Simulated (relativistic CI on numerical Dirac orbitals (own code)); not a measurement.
# Rn20+: computed level list

These numbers are calculated, not measured: Dirac-Coulomb-Breit CI, orbitals from a KLI potential per configuration, model QED, unscaled Slater integrals (own radial code, finite nucleus).

Configurations in the expansion (outside the closed core [Kr] 4d10): 4f14 5s2 5p4, 4f14 5s 5p5, 4f14 5s2 5p3 5d, 4f14 5p6, 4f14 5s 5p4 5d, 4f14 5s2 5p3 5f, 4f13 5s2 5p5, 4f14 5s 5p4 5f, 4f14 5s2 5p3 5g, 4f14 5s2 5p3 6s, 4f14 5p5 5d. Double excitations out of closed p, d and f shells are left out; levels of such configurations are missing from the list, as are those of other unlisted configurations, and high levels can miss mixing partners.

The lowest level is 4f14 5s2 5p4 3P_2, with 70 % of that term; Hund's rules for 4f14 5s2 5p4 give 3P with J = 2, in agreement.

| No. | Configuration | Term | J | E (cm⁻¹) | % | Lifetime (s) | jj configuration (%) |
| --- | --- | --- | --- | --- | --- | --- | --- |
| 1 | 4f14 5s2 5p4 | 3P | 2 | 0 | 70 |  | 5p3/2^2 (99) |
| 2 | 4f14 5s2 5p4 | 1S | 0 | 43893 | 61 | 1.51e-01 | 5p3/2^2 (99) |
| 3 | 4f14 5s2 5p4 | 3P | 1 | 318051 | 99 | 1.52e-06 | 5p1/2 5p3/2^3 (99) |
| 4 | 4f14 5s2 5p4 | 1D | 2 | 338565 | 70 | 2.70e-06 | 5p1/2 5p3/2^3 (99) |
| 5 | 5p3(2D°) 5d | 3F° | 2 | 666143 | 29 | 2.26e-10 | 5p3/2 5d3/2 (96) |
| 6 | 5p3(4S°) 5d | 5D° | 1 | 675230 | 27 | 1.44e-10 | 5p3/2 5d3/2 (91) |
| 7 | 4f14 5s2 5p4 | 3P | 0 | 675283 | 60 | 6.25e-07 | 5p3/2^4 (98) |
| 8 | 5p3(2P°) 5d | 3P° | 0 | 680220 | 56 | 1.53e-08 | 5p3/2 5d3/2 (98) |
| 9 | 5p3(2P°) 5d | 3F° | 3 | 681635 | 29 | 5.88e-09 | 5p3/2 5d3/2 (91) |
| 10 | 4f14 5s 5p5 | 3P° | 2 | 714087 | 39 | 1.99e-10 | 5p3/2 5d5/2 (58) |
| 11 | 5p3(2P°) 5d | 3F° | 4 | 729010 | 47 | 4.18e-04 | 5p3/2 5d5/2 (99) |
| 12 | 5p3(2P°) 5d | 3D° | 3 | 794020 | 31 | 3.90e-12 | 5p3/2 5d5/2 (85) |
| 13 | 5p3(2D°) 5d | 3P° | 1 | 795284 | 29 | 7.20e-12 | 5p3/2 5d5/2 (64) |
| 14 | 4f14 5s 5p5 | 3P° | 2 | 802377 | 49 | 4.92e-12 | 5s 5p3/2^3 (49) |
| 15 | 5p3(2P°) 5d | 3D° | 1 | 843932 | 35 | 3.98e-12 | 5s 5p3/2^3 (49) |
| 16 | 5p3(4S°) 5d | 5D° | 0 | 968636 | 45 | 2.26e-10 | 5p1/2 5p3/2^2 5d3/2 (91) |
| 17 | 5p3(2D°) 5d | 3D° | 1 | 969443 | 48 | 4.04e-11 | 5p1/2 5p3/2^2 5d3/2 (94) |
| 18 | 5p3(2D°) 5d | 3F° | 2 | 969911 | 44 | 1.26e-10 | 5p1/2 5p3/2^2 5d3/2 (97) |
| 19 | 5p3(2D°) 5d | 3F° | 3 | 984841 | 40 | 9.05e-11 | 5p1/2 5p3/2^2 5d3/2 (92) |
| 20 | 5p3(2D°) 5d | 3G° | 4 | 1005125 | 56 | 7.42e-06 | 5p1/2 5p3/2^2 5d3/2 (96) |
| 21 | 5p3(2D°) 5d | 3D° | 3 | 1026071 | 61 | 8.85e-11 | 5p1/2 5p3/2^2 5d5/2 (97) |
| 22 | 5p3(2P°) 5d | 3F° | 2 | 1026826 | 60 | 2.22e-11 | 5p1/2 5p3/2^2 5d3/2 (93) |
| 23 | 5p3(4S°) 5d | 5D° | 4 | 1027638 | 49 | 2.03e-06 | 5p1/2 5p3/2^2 5d5/2 (97) |
| 24 | 4f14 5s 5p5 | 3P° | 0 | 1033391 | 36 | 2.20e-09 | 5p1/2 5p3/2^2 5d5/2 (62) |
| 25 | 5p3(2D°) 5d | 3D° | 1 | 1037939 | 34 | 1.71e-10 | 5p1/2 5p3/2^2 5d5/2 (76) |
| 26 | 5p3(2D°) 5d | 3F° | 4 | 1054154 | 69 | 7.65e-06 | 5p1/2 5p3/2^2 5d5/2 (98) |
| 27 | 5p3(2D°) 5d | 3G° | 5 | 1059183 | 100 | 7.57e-06 | 5p1/2 5p3/2^2 5d5/2 (100) |
| 28 | 5p3(2D°) 5d | 3S° | 1 | 1074592 | 47 | 1.07e-12 | 5p1/2 5p3/2^2 5d3/2 (78) |
| 29 | 5p3(4S°) 5d | 3D° | 3 | 1075159 | 54 | 1.01e-12 | 5p1/2 5p3/2^2 5d3/2 (86) |
| 30 | 5p3(2D°) 5d | 3P° | 2 | 1075539 | 41 | 1.03e-12 | 5p1/2 5p3/2^2 5d3/2 (81) |

Energies count from the lowest computed level; ° marks odd parity; lifetimes are radiative, by E1, M1, E2, M2, E3 decay to levels of this space only. Percentages are summed over parent terms; the parents shown are those of the largest component, closed shells are left out there. Filled j subshells are mostly left out of the jj labels.

The mean weight of the leading LS term, summed over parents, in these 30 levels is 51 %, and that of the leading jj configuration (from the same eigenvectors) 87 %, so jj coupling describes them better and the LS labels are nominal.

At this charge energies of transitions that change n are usually good to better than 1 %, and those within a shell (Δn = 0) to a few per cent.

LS names give the leading component of a level, which can be under half, so a name can repeat, a term be missing and a line seem to break the LS rules.

Cost: the run behind this took 1.1 s (wall time) on one thread of Arm Neoverse V1. The host was shared, so the time is rough.
